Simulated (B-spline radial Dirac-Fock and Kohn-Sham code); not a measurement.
The L2-M23M23 Auger spectrum of Hs¹³⁺

System: hassium as Hs¹³⁺, [Rn] 5f9 (tabulated as the ground configuration, which this calculation does not bear out).

Input of the calculation (task.json; shells as n, l, electrons):

```json
{"items": [{
  "Z": 108,
  "q": 13,
  "cfg": [[1, 0, 2], [2, 0, 2], [2, 1, 6], [3, 0, 2], [3, 1, 6], [3, 2, 10], [4, 0, 2], [4, 1, 6], [4, 2, 10], [4, 3, 14], [5, 0, 2], [5, 1, 6], [5, 2, 10], [5, 3, 9], [6, 0, 2], [6, 1, 6]],
  "A": 269,
  "rrms": 5.9666,
  "do": ["binding", "quiet", "double"]
}]}
```

Launch: `python xray_run.py task.json out`

Calculated with a radial B-spline solver, using Dirac-Fock (average of configuration) total-energy differences with a finite nucleus, the Breit interaction including its frequency dependence, and self-energy and vacuum-polarisation corrections. The two-hole levels come from diagonalising the Coulomb interaction among the jj configurations; intensities are independent-particle Coulomb rates. Kinetic energies are from the vacuum level. Electron correlation is not included. Open outer shells are spectators and are not coupled to the holes.

```csv
kinetic energy (eV),J,leading jj holes (weight),leading LS term (weight)
15667.1,0,M2M2 (1.00),³P0 (0.66)
17796.0,2,M2M3 (1.00),¹D2 (0.67)
17810.2,1,M2M3 (1.00),³P1 (1.00)
19889.5,0,M3M3 (1.00),¹S0 (0.66)
19919.5,2,M3M3 (1.00),³P2 (0.67)
```

The intensity is shared as follows: 17796.0 eV 45.0 %, 15667.1 eV 33.4 %, 17810.2 eV 20.9 %, 19919.5 eV 0.4 %, 19889.5 eV 0.3 %.

The strongest line, by its leading LS label ¹D2, lies at 17796.0 eV. The mean weight of the leading component is 1.00 in jj and 0.73 in LS coupling, so jj labels describe these levels better.
